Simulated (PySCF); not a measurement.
Compound: (HBe-mu-Me)2, C2H8Be2.
Cartesian coordinates in Å at the PBE0-D3(BJ)/def2-SVP level; atoms count from 1:
```xyz
12
C2H8Be2 angstrom
Be    -0.8990    0.5304    0.0287
H     -2.0566    1.2169   -0.0459
C     -0.7271   -1.2959    0.0435
Be     0.7705   -0.4262   -0.5611
H      1.7117   -0.9415   -1.3768
C      0.7802    1.2537    0.1755
H     -1.3945   -1.1581    0.9194
H     -1.3086   -1.8480   -0.7087
H      0.0592   -1.9900    0.4060
H      0.2974    1.7024    1.0684
H      1.0162    2.0856   -0.5034
H      1.7504    0.8708    0.5545
```

Level of theory: TDDFT B3LYP/def2-SVPD, vertical, gas phase, core orbitals frozen in the response (PySCF 2.14.0, density-fitted response routines).

Ground-to-excited transition dipoles (e·a0, same axes as the geometry; the sign carries no meaning), for the states with f of 0.002 or more among the lowest 10:

```
state  E (hartree)      μx      μy      μz
   S1       0.2103  -0.165   0.095   0.059
   S2       0.2208   0.081   0.128   0.018
   S3       0.2223   0.123  -0.103   0.516
   S4       0.2578   0.085  -0.069   0.351
   S8       0.2720   0.561  -0.323  -0.199
   S9       0.2752  -0.156  -0.267  -0.011
  S10       0.2778   0.083  -0.017   0.260
```

Q: Work out the oscillator strengths.

A: f = (2/3) ΔE |μ|² with ΔE in hartree (27.2114 eV).

```tsv
state	|μ|² (au)	|μ| (D)	f
S1	0.040	0.51	0.006
S2	0.023	0.39	0.003
S3	0.292	1.37	0.043
S4	0.135	0.93	0.023
S8	0.458	1.72	0.083
S9	0.096	0.79	0.018
S10	0.075	0.69	0.014
```

Q: The point group is C2v. Which irreducible representation does each state belong to?

A: From a totally symmetric ground state, an allowed state transforms like the component of the dipole operator along its μ. Polarised along the twofold axis, so A1: S3, S4 and S10. Polarised across the twofold axis, so B1 or B2: S1, S2, S8 and S9. Which of B1 and B2 hangs on the choice of axes; S1 and S8 take one label and S2 and S9 the other.

Q: What angle do the transition dipoles of S3 and S10 make?

A: |cos θ| = |μa·μb| / (|μa| |μb|) = 0.99, so θ ≈ 9° (taken between 0 and 90°, since the signs are arbitrary).

Q: What peak molar absorption coefficient would the strongest computed level give as a lone Gaussian band 0.3 eV wide at half height?

A: ε(max) = 2.175×10⁸ f / FWHM, with the width in cm⁻¹. S8: 2.175×10⁸ × 0.0831 / 2420 ≈ 7500 L mol⁻¹ cm⁻¹.

The TDDFT B3LYP/def2-SVPD run behind this (12 atoms in its input) needed 7.4 s (wall time) on one thread (processor not recorded).
